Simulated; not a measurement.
Reactions of `C[SiH](Cl)[GeH3]`.

Computed with an electronic-structure code on PBE0-D4/def2-TZVP structures; ΔE is electronic, products minus reactants. CBS: MP2 limit from def2 TZ/QZ plus the TZ coupled-cluster correction, frozen cores. This one scheme is used for every species. DFT in def2-TZVPP. For Br, Ge, Se outer-core shells are correlated without core-valence functions, which leaves a few kJ/mol of doubt a bond. Scalar relativity is left out up to krypton. Each species was taken in one conformer, which may not be the lowest. Close contacts that the SMILES don't draw, and that count in the energies: Br···B 2.32 Å in `BCBr`.

```
                                                                                         reaction  MP2/CBS(def2) (kJ/mol)  CCSD/CBS(def2) (kJ/mol)  r2SCAN-D4 (kJ/mol)
                                    `C[SiH](Cl)[GeH3]` + `BCBr` → `B[CH]([GeH3])Br` + `C[SiH2]Cl`                      24                       26                  37
                                                      `C[SiH](Cl)[GeH3]` → `C[SiH2]Cl` + `[GeH2]`                     199                      178                 201
`C[SiH](Cl)[GeH3]` + `[CH3][Ge]([NH2])([OH])[F]` → `C[O][Ge]([CH3])([NH2])[F]` + `Cl[SiH2][GeH3]`                     114                      105                 105
                                  `C[SiH](Cl)[GeH3]` + `S[SiH2]Cl` → `C[SiH](Cl)S[SiH2]Cl` + GeH₄                     -68                      -56                 -59
                                `C[SiH](Cl)[GeH3]` + `NC(=O)S` → `O=C(S)[NH][GeH3]` + `C[SiH2]Cl`                     -16                      -12                  -5
                                   `C[SiH](Cl)[GeH3]` + `NB(O)F` → `NB(F)[O][GeH3]` + `C[SiH2]Cl`                     -22                      -22                 -17
                                                 `C[SiH](Cl)[GeH3]` + H₂ → `Cl[SiH2][GeH3]` + CH₄                     -11                      -22                 -16
                                      `C[SiH](Cl)[GeH3]` + `C[SeH]` → `C[Se][GeH3]` + `C[SiH2]Cl`                     -48                      -43                 -39
                                               `C[SiH](Cl)[GeH3]` + H–F → `C[SiH](F)[GeH3]` + HCl                     -21                      -31                 -32
                                              `C[SiH](Cl)[GeH3]` + H₂O → `O[SiH](Cl)[GeH3]` + CH₄                     -94                      -95                -101
```

Question: Give the CCSD(T)/CBS values in the same order. (Estimate.)

Answer: the program gave: 28, 185, 106, -59, -12, -20, -18, -42, -28, -94 kJ/mol.

Largest T1 diagnostic: 0.015, for `NC(=O)S`.

Wall-clock times of runs on species here (2 to 14 atoms): PBE0-D4/def2-TZVPP single point (24 runs), 0.05 to 4.4 s each on 2 to 4 threads, plus one NVIDIA H100 GPU for 2 of the runs; r2SCAN-D4/def2-TZVPP single point (24 runs), 0.2 to 6.5 s each on 2 to 4 threads, plus one NVIDIA H100 GPU for 2 of the runs; PBE0-D4/def2-TZVP relaxation (24 runs), 0.15 to 45 s each on 2 to 4 threads, plus one NVIDIA H100 GPU for 2 of the runs; CCSD(T)/def2-TZVPP single point (24 runs), 0.1 s to 4.7 min each on 2 to 4 threads, plus one NVIDIA H100 GPU for 2 of the runs; PBE0-D4/def2-TZVP vibrational analysis (19 runs), 0.15 s to 3.6 min each on 2 to 4 threads. They ran on various AMD EPYC, Arm Neoverse and Intel Xeon processors (where recorded). Some hosts and some GPUs were shared, so the times are rough. The program was a development build.
